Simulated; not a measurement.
C₂H₃NSSi (`N#C[SiH]1CS1`). Total charge 0; spin multiplicity 1.

```tsv
atom	x (Å)	y (Å)	z (Å)
N1	1.048	-0.703	-2.728
C2	0.829	-0.246	-1.694
Si3	0.474	0.507	-0.058
C4	-0.918	-0.205	0.896
S5	0.739	-0.675	1.619
H6	0.802	1.941	-0.077
H7	-1.466	-1.051	0.494
H8	-1.507	0.432	1.548
```

(1) What are the harmonic wavenumbers in cm⁻¹ at PBE0-D4/def2-TZVP (finite differences of forces, unscaled)? (Best estimate.)

(2) Is this a minimum?

(3) Give the ideal-gas thermochemistry at 298.15 K and 1 bar (rigid rotor, harmonic oscillator; point group C1, symmetry number 1).

## Answers

(1) Computed: 123, 142, 346, 352, 518, 572, 598, 628, 759, 808, 862, 960, 1012, 1419, 2300, 2330, 3129, 3217.

(2) Yes, all 18 modes are real.

(3) Zero-point energy 120.1 kJ/mol; H(298) − E = 138.1 kJ/mol; entropy 324.8 J/(mol·K), of which translation 166.4, rotation 112.5, vibration 45.9; G(298) − E = 41.3 kJ/mol.

Wall-clock times of runs on this molecule (8 atoms): PBE0-D4/def2-TZVP relaxation, 41 s; PBE0-D4/def2-TZVP vibrational analysis, 3 min. They ran on 2 threads of Arm Neoverse V1. The hosts were shared with other jobs. The program was a development build.
